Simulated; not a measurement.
Reactions of `C[Si](O)(Cl)Cl`.

Program: an electronic-structure code. Geometries: PBE0-D4/def2-TZVP. ΔE: electronic, gas phase. CBS: MP2 limit from def2 TZ/QZ plus the TZ coupled-cluster correction, frozen cores. This one scheme is used for every species, atoms too. DFT in def2-TZVPP. Open shells (•) are unrestricted, without spin–orbit coupling. Spin–orbit coupling would lower the free atoms: a little for Cl. For Ga outer-core shells are correlated without core-valence functions, so the limit isn't a true one: a few kJ/mol of doubt a bond, and 10 to 20 or more in all where bonds break to atoms. Scalar relativity is left out up to krypton. Each species was taken in one conformer, which may not be the lowest.

| reaction | PBE0-D4 (kJ/mol) | B2PLYP (kJ/mol) | CCSD(T)/CBS(def2) (kJ/mol) |
| --- | --- | --- | --- |
| `C[Si](O)(Cl)Cl` + NH₃ → `C[Si](N)(O)Cl` + HCl | 42 | 39 | 39 |
| `C[Si](O)(Cl)Cl` → `[OH]`• + `C[Si](Cl)Cl`• | 542 | 551 | 571 |
| `C[Si](O)(Cl)Cl` → Cl• + `C[Si](O)Cl`• | 482 | 472 | 495 |
| `C[Si](O)(Cl)Cl` + H₂O → `O[Si](O)(Cl)Cl` + CH₄ | -92 | -104 | -96 |
| `C[Si](O)(Cl)Cl` → `OC(Cl)[SiH2]Cl` | 370 | 379 | 381 |
| `C[Si](O)(Cl)Cl` + CH₃OH → `CO[Si](O)(Cl)Cl` + CH₄ | -97 | -107 | -105 |
| `C[Si](O)(Cl)Cl` + `[OH][Ga]([SH])[SH]` → `C[O][Ga]([SH])[SH]` + `O[SiH](Cl)Cl` | 116 | 111 | 117 |
| `C[Si](O)(Cl)Cl` → `[CH2]` (triplet) + `O[SiH](Cl)Cl` | 493 | 483 | 494 |
| `C[Si](O)(Cl)Cl` + NH₃ → `N[Si](O)(Cl)Cl` + CH₄ | -54 | -60 | -57 |
| `C[Si](O)(Cl)Cl` + H₂S → `C[Si](S)(Cl)Cl` + H₂O | 45 | 59 | 50 |

Largest T1 diagnostic: 0.013, for `C[O][Ga]([SH])[SH]`.

Wall times of runs on species here (2 to 11 atoms): PBE0-D4/def2-TZVPP single point (20 runs), 0.2 to 8.5 s each on 2 to 4 threads, plus one NVIDIA H100 GPU for one of the runs; PBE0-D4/def2-TZVP vibrational analysis (16 runs), 0.8 s to 3.5 min each on 2 to 4 threads. They ran on various AMD EPYC, Arm Neoverse and Intel Xeon processors (where recorded). Some hosts and some GPUs were shared with other jobs. The program was a development build.
